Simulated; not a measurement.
Geometry (Å), basis def2-TZVP:
```xyz
11

C     -1.76668    -0.00973    -0.00622
C     -0.28953    -0.02979    -0.01702
C      0.76756     0.74017     0.25406
F      0.98867     1.98526     0.69526
C      1.68050    -0.37746    -0.14568
O      0.47962    -1.13091    -0.41026
H     -2.13806     0.20683     0.99426
H     -2.14301     0.75544    -0.68344
H     -2.13185    -0.98209    -0.32392
H      2.27206    -0.23666    -1.04944
H      2.27645    -0.83815     0.64120
```

Output of a run of the program:

```
Functional definition: B3LYP
integrals: 0.13 GiB planned
1247 factors; their error is unknown
mean field: 1.25 GiB planned
mean field evaluation 1: about -8986.8125 eV, gradient 6.1e1 eV
mean field evaluation 2: about -8982.9143 eV, gradient 7.3e1 eV
mean field evaluation 4: about -8994.8341 eV, gradient 4.2e0 eV
mean field evaluation 8: about -8994.8630 eV, gradient 5.8e-1 eV
mean field evaluation 16: about -8994.8634 eV, gradient 1.1e-4 eV
mean field -8994.86341422 eV, -330.5551335352 hartree, gradient 2.7e-5 eV, S^2 0.000000; 0 other end points of the search recorded, 0 dependent functions left out
the calculation of the forces begins
reference -8994.86366538 eV, -330.5551427650 hartree; 23, 23 occupied and 193, 193 virtual orbitals, 1247 factors
relax step   1: F+E_penalty+E_count = -8995.19397289 eV  Δ(F+E_penalty+E_count) = +0.000e0 eV  max|allowed force component| = 9.450e-1 eV/Å  Δτ_max = 0.0000 Å  (30 SCF iters, accepted)
these checks for a lower state are left out or cut short: starts, cluster_reference, orbital_swaps, neighbouring_geometries, increment
integrals: 0.13 GiB planned
1247 factors; their error is unknown
mean field: 1.25 GiB planned
mean field -8994.88118663 eV, -330.5557866594 hartree, gradient 2.7e-5 eV, S^2 0.000000; 0 other end points of the search recorded, 0 dependent functions left out
the calculation of the forces begins
reference -8994.88143813 eV, -330.5557959018 hartree; 23, 23 occupied and 193, 193 virtual orbitals, 1247 factors
relax step   2: F+E_penalty+E_count = -8995.21160840 eV  Δ(F+E_penalty+E_count) = -1.764e-2 eV  max|allowed force component| = 4.650e-1 eV/Å  Δτ_max = 0.0120 Å  (34 SCF iters, accepted)
these checks for a lower state are left out or cut short: starts, cluster_reference, orbital_swaps, neighbouring_geometries, increment
integrals: 0.13 GiB planned
1247 factors; their error is unknown
mean field: 1.25 GiB planned
mean field evaluation 32: about -8994.8887 eV, gradient 1.0e-5 eV
mean field -8994.88866538 eV, -330.5560614982 hartree, gradient 1.0e-5 eV, S^2 0.000000; 0 other end points of the search recorded, 0 dependent functions left out
the calculation of the forces begins
reference -8994.88891690 eV, -330.5560707415 hartree; 23, 23 occupied and 193, 193 virtual orbitals, 1247 factors
relax step   3: F+E_penalty+E_count = -8995.21952145 eV  Δ(F+E_penalty+E_count) = -7.913e-3 eV  max|allowed force component| = 8.105e-2 eV/Å  Δτ_max = 0.0141 Å  (35 SCF iters, accepted)
these checks for a lower state are left out or cut short: starts, cluster_reference, orbital_swaps, neighbouring_geometries, increment
integrals: 0.13 GiB planned
1247 factors; their error is unknown
mean field: 1.25 GiB planned
mean field -8994.88882698 eV, -330.5560674370 hartree, gradient 2.6e-5 eV, S^2 0.000000; 0 other end points of the search recorded, 0 dependent functions left out
the calculation of the forces begins
reference -8994.88907841 eV, -330.5560766769 hartree; 23, 23 occupied and 193, 193 virtual orbitals, 1247 factors
relax step   4: F+E_penalty+E_count = -8995.21974827 eV  Δ(F+E_penalty+E_count) = -2.268e-4 eV  max|allowed force component| = 3.424e-2 eV/Å  Δτ_max = 0.0055 Å  (35 SCF iters, accepted)
these checks for a lower state are left out or cut short: starts, cluster_reference, orbital_swaps, neighbouring_geometries, increment
integrals: 0.13 GiB planned
1247 factors; their error is unknown
mean field: 1.25 GiB planned
mean field -8994.88895334 eV, -330.5560720805 hartree, gradient 2.6e-5 eV, S^2 0.000000; 0 other end points of the search recorded, 0 dependent functions left out
the calculation of the forces begins
reference -8994.88920473 eV, -330.5560813188 hartree; 23, 23 occupied and 193, 193 virtual orbitals, 1247 factors
relax step   5: F+E_penalty+E_count = -8995.21991991 eV  Δ(F+E_penalty+E_count) = -1.716e-4 eV  max|allowed force component| = 2.000e-2 eV/Å  Δτ_max = 0.0099 Å  (34 SCF iters, accepted)
these checks for a lower state are left out or cut short: starts, cluster_reference, orbital_swaps, neighbouring_geometries, increment
integrals: 0.13 GiB planned
1247 factors; their error is unknown
mean field: 1.25 GiB planned
[...]
the calculation of the forces begins
reference -8994.89561129 eV, -330.5563167557 hartree; 23, 23 occupied and 193, 193 virtual orbitals, 1247 factors
relax step   8: F+E_penalty+E_count = -8995.22644898 eV  Δ(F+E_penalty+E_count) = -5.518e-3 eV  max|allowed force component| = 1.987e-1 eV/Å  Δτ_max = 0.0931 Å  (31 SCF iters, accepted)
these checks for a lower state are left out or cut short: starts, cluster_reference, orbital_swaps, neighbouring_geometries, increment
integrals: 0.13 GiB planned
1247 factors; their error is unknown
mean field: 1.25 GiB planned
mean field -8994.90303510 eV, -330.5565895758 hartree, gradient 2.5e-5 eV, S^2 0.000000; 0 other end points of the search recorded, 0 dependent functions left out
the calculation of the forces begins
reference -8994.90328967 eV, -330.5565989309 hartree; 23, 23 occupied and 193, 193 virtual orbitals, 1247 factors
relax step   9: F+E_penalty+E_count = -8995.23407254 eV  Δ(F+E_penalty+E_count) = -7.624e-3 eV  max|allowed force component| = 2.569e-1 eV/Å  Δτ_max = 0.0963 Å  (32 SCF iters, accepted)
these checks for a lower state are left out or cut short: starts, cluster_reference, orbital_swaps, neighbouring_geometries, increment
integrals: 0.13 GiB planned
1247 factors; their error is unknown
mean field: 1.25 GiB planned
mean field -8994.90399363 eV, -330.5566248008 hartree, gradient 1.3e-5 eV, S^2 0.000000; 0 other end points of the search recorded, 0 dependent functions left out
the calculation of the forces begins
reference -8994.90425006 eV, -330.5566342247 hartree; 23, 23 occupied and 193, 193 virtual orbitals, 1247 factors
relax step  10: F+E_penalty+E_count = -8995.23502020 eV  Δ(F+E_penalty+E_count) = -9.477e-4 eV  max|allowed force component| = 5.821e-1 eV/Å  Δτ_max = 0.1462 Å  (32 SCF iters, accepted)
these checks for a lower state are left out or cut short: starts, cluster_reference, orbital_swaps, neighbouring_geometries, increment
integrals: 0.13 GiB planned
1247 factors; their error is unknown
mean field: 1.25 GiB planned
mean field -8994.94055990 eV, -330.5579685865 hartree, gradient 2.7e-5 eV, S^2 0.000000; 0 other end points of the search recorded, 0 dependent functions left out
the calculation of the forces begins
reference -8994.94081707 eV, -330.5579780376 hartree; 23, 23 occupied and 193, 193 virtual orbitals, 1247 factors
relax step  11: F+E_penalty+E_count = -8995.27198236 eV  Δ(F+E_penalty+E_count) = -3.696e-2 eV  max|allowed force component| = 3.415e-2 eV/Å  Δτ_max = 0.1755 Å  (30 SCF iters, accepted)
these checks for a lower state are left out or cut short: starts, cluster_reference, orbital_swaps, neighbouring_geometries, increment
integrals: 0.13 GiB planned
1247 factors; their error is unknown
mean field: 1.25 GiB planned
mean field -8994.93855419 eV, -330.5578948782 hartree, gradient 2.5e-5 eV, S^2 0.000000; 0 other end points of the search recorded, 0 dependent functions left out
the calculation of the forces begins
reference -8994.93881301 eV, -330.5579043895 hartree; 23, 23 occupied and 193, 193 virtual orbitals, 1247 factors
relax step  12: F+E_penalty+E_count = -8995.27079589 eV  Δ(F+E_penalty+E_count) = +1.186e-3 eV  max|allowed force component| = 2.920e-1 eV/Å  Δτ_max = 0.2000 Å  (30 SCF iters, rejected (line search))
these checks for a lower state are left out or cut short: starts, cluster_reference, orbital_swaps, neighbouring_geometries, increment
integrals: 0.13 GiB planned
1247 factors; their error is unknown
mean field: 1.25 GiB planned
mean field evaluation 96: about -8994.8636 eV, gradient 5.3e0 eV
mean field -8994.94270803 eV, -330.5580475288 hartree, gradient 2.7e-5 eV, S^2 0.000000; 0 other end points of the search recorded, 0 dependent functions left out
the calculation of the forces begins
reference -8994.94296626 eV, -330.5580570186 hartree; 23, 23 occupied and 193, 193 virtual orbitals, 1247 factors
relax step  13: F+E_penalty+E_count = -8995.27483409 eV  Δ(F+E_penalty+E_count) = -2.852e-3 eV  max|allowed force component| = 1.254e-1 eV/Å  Δτ_max = 0.0999 Å  (32 SCF iters, accepted)
these checks for a lower state are left out or cut short: starts, cluster_reference, orbital_swaps, neighbouring_geometries, increment
integrals: 0.13 GiB planned
1247 factors; their error is unknown
mean field: 1.25 GiB planned
mean field -8994.94524964 eV, -330.5581409316 hartree, gradient 1.1e-5 eV, S^2 0.000000; 0 other end points of the search recorded, 0 dependent functions left out
the calculation of the forces begins
reference -8994.94550837 eV, -330.5581504395 hartree; 23, 23 occupied and 193, 193 virtual orbitals, 1247 factors
relax step  14: F+E_penalty+E_count = -8995.27681759 eV  Δ(F+E_penalty+E_count) = -1.984e-3 eV  max|allowed force component| = 1.479e-1 eV/Å  Δτ_max = 0.0996 Å  (33 SCF iters, accepted)
these checks for a lower state are left out or cut short: starts, cluster_reference, orbital_swaps, neighbouring_geometries, increment
integrals: 0.13 GiB planned
1247 factors; their error is unknown
mean field: 1.25 GiB planned
mean field -8994.94840642 eV, -330.5582569411 hartree, gradient 1.0e-5 eV, S^2 0.000000; 0 other end points of the search recorded, 0 dependent functions left out
the calculation of the forces begins
reference -8994.94866490 eV, -330.5582664398 hartree; 23, 23 occupied and 193, 193 virtual orbitals, 1247 factors
relax step  15: F+E_penalty+E_count = -8995.28005934 eV  Δ(F+E_penalty+E_count) = -3.242e-3 eV  max|allowed force component| = 6.185e-2 eV/Å  Δτ_max = 0.0169 Å  (34 SCF iters, accepted)
these checks for a lower state are left out or cut short: starts, cluster_reference, orbital_swaps, neighbouring_geometries, increment
integrals: 0.13 GiB planned
1247 factors; their error is unknown
mean field: 1.25 GiB planned
mean field -8994.94858183 eV, -330.5582633870 hartree, gradient 2.6e-5 eV, S^2 0.000000; 0 other end points of the search recorded, 0 dependent functions left out
the calculation of the forces begins
reference -8994.94884039 eV, -330.5582728890 hartree; 23, 23 occupied and 193, 193 virtual orbitals, 1247 factors
relax step  16: F+E_penalty+E_count = -8995.28022578 eV  Δ(F+E_penalty+E_count) = -1.664e-4 eV  max|allowed force component| = 5.563e-3 eV/Å  Δτ_max = 0.0034 Å  (34 SCF iters, accepted)
these checks for a lower state are left out or cut short: starts, cluster_reference, orbital_swaps, neighbouring_geometries, increment
integrals: 0.13 GiB planned
1247 factors; their error is unknown
mean field: 1.25 GiB planned
mean field evaluation 128: about -8994.9486 eV, gradient 9.2e-3 eV
mean field -8994.94858185 eV, -330.5582633880 hartree, gradient 2.6e-5 eV, S^2 0.000000; 0 other end points of the search recorded, 0 dependent functions left out
the calculation of the forces begins
reference -8994.94884043 eV, -330.5582728904 hartree; 23, 23 occupied and 193, 193 virtual orbitals, 1247 factors
relax step  17: F+E_penalty+E_count = -8995.28022787 eV  Δ(F+E_penalty+E_count) = -2.091e-6 eV  max|allowed force component| = 3.225e-3 eV/Å  Δτ_max = 0.0012 Å  (34 SCF iters, accepted)
these checks for a lower state are left out or cut short: starts, cluster_reference, orbital_swaps, neighbouring_geometries, increment
integrals: 0.13 GiB planned
1247 factors; their error is unknown
mean field: 1.25 GiB planned
mean field -8994.94859014 eV, -330.5582636925 hartree, gradient 2.6e-5 eV, S^2 0.000000; 0 other end points of the search recorded, 0 dependent functions left out
the calculation of the forces begins
reference -8994.94884872 eV, -330.5582731951 hartree; 23, 23 occupied and 193, 193 virtual orbitals, 1247 factors
relax step  18: F+E_penalty+E_count = -8995.28022835 eV  Δ(F+E_penalty+E_count) = -4.761e-7 eV  max|allowed force component| = 2.988e-3 eV/Å  Δτ_max = 0.0005 Å  (35 SCF iters, accepted)
these checks for a lower state are left out or cut short: starts, cluster_reference, orbital_swaps, neighbouring_geometries, increment
integrals: 0.13 GiB planned
1247 factors; their error is unknown
mean field: 1.25 GiB planned
mean field -8994.94858717 eV, -330.5582635833 hartree, gradient 2.6e-5 eV, S^2 0.000000; 0 other end points of the search recorded, 0 dependent functions left out
the calculation of the forces begins
reference -8994.94884575 eV, -330.5582730859 hartree; 23, 23 occupied and 193, 193 virtual orbitals, 1247 factors
relax step  19: F+E_penalty+E_count = -8995.28022850 eV  Δ(F+E_penalty+E_count) = -1.480e-7 eV  max|allowed force component| = 6.601e-4 eV/Å  Δτ_max = 0.0002 Å  (35 SCF iters, accepted)
integrals: 0.13 GiB planned
1247 factors; their error is unknown
mean field: 1.25 GiB planned
mean field evaluation 160: about -8994.9486 eV, gradient 5.9e-2 eV
mean field -8994.94858717 eV, -330.5582635833 hartree, gradient 2.6e-5 eV, S^2 0.000000; 1 other end points of the search recorded, 0 dependent functions left out
the calculation of the forces begins
reference -8994.94884575 eV, -330.5582730859 hartree; 23, 23 occupied and 193, 193 virtual orbitals, 1247 factors
Total energy: -8995.28048708 eV, -330.5704606800 hartree
Atom 0 at    -1.759354    -0.001442    -0.020888 Å, force     0.000012     0.000014     0.000080 eV/Å
Atom 1 at    -0.288602    -0.008297    -0.017280 Å, force    -0.000001     0.000101    -0.000087 eV/Å
Atom 2 at     0.772695     0.647424     0.444647 Å, force    -0.000412     0.000237     0.000126 eV/Å
Atom 3 at     0.984189     1.727523     1.196798 Å, force    -0.000049    -0.000042    -0.000069 eV/Å
Atom 4 at     1.691875    -0.325667    -0.226728 Å, force     0.000660    -0.000427     0.000084 eV/Å
Atom 5 at     0.464234    -0.993609    -0.698082 Å, force    -0.000188    -0.000008    -0.000191 eV/Å
Atom 6 at    -2.130018     0.840408     0.563059 Å, force     0.000066    -0.000143    -0.000110 eV/Å
Atom 7 at    -2.142550     0.081876    -1.040868 Å, force     0.000179    -0.000068     0.000265 eV/Å
Atom 8 at    -2.150710    -0.927020     0.408379 Å, force     0.000041     0.000184    -0.000079 eV/Å
Atom 9 at     2.281183     0.034934    -1.069499 Å, force    -0.000192     0.000035     0.000083 eV/Å
Atom 10 at     2.272785    -0.993226     0.409271 Å, force    -0.000116     0.000117    -0.000101 eV/Å
Dipole moment:    -0.056806    -0.011706    -0.008483 e Å
```

Write an input that produces this run.

One answer among several that fit: 
Input:
```yaml
crystal:
  periodic: [false, false, false]
  atoms:
    - {symbol: C, position_ang: [-1.76667699, -0.00973072, -0.00622310]}
    - {symbol: C, position_ang: [-0.28953071, -0.02979408, -0.01701636]}
    - {symbol: C, position_ang: [0.76755644, 0.74016635, 0.25406228]}
    - {symbol: F, position_ang: [0.98866573, 1.98526066, 0.69525899]}
    - {symbol: C, position_ang: [1.68050065, -0.37746326, -0.14567599]}
    - {symbol: O, position_ang: [0.47961847, -1.13090833, -0.41026097]}
    - {symbol: H, position_ang: [-2.13806249, 0.20682891, 0.99426097]}
    - {symbol: H, position_ang: [-2.14300848, 0.75544486, -0.68343746]}
    - {symbol: H, position_ang: [-2.13184640, -0.98209236, -0.32391837]}
    - {symbol: H, position_ang: [2.27205717, -0.23665615, -1.04943842]}
    - {symbol: H, position_ang: [2.27645451, -0.83815166, 0.64119842]}
basis:
  gaussian:
    orbitals: def2-TZVP
hamiltonian:
  xc: b3lyp
  dispersion: d3bj
relax: {f_tol: 0.002, max_steps: 150}
```
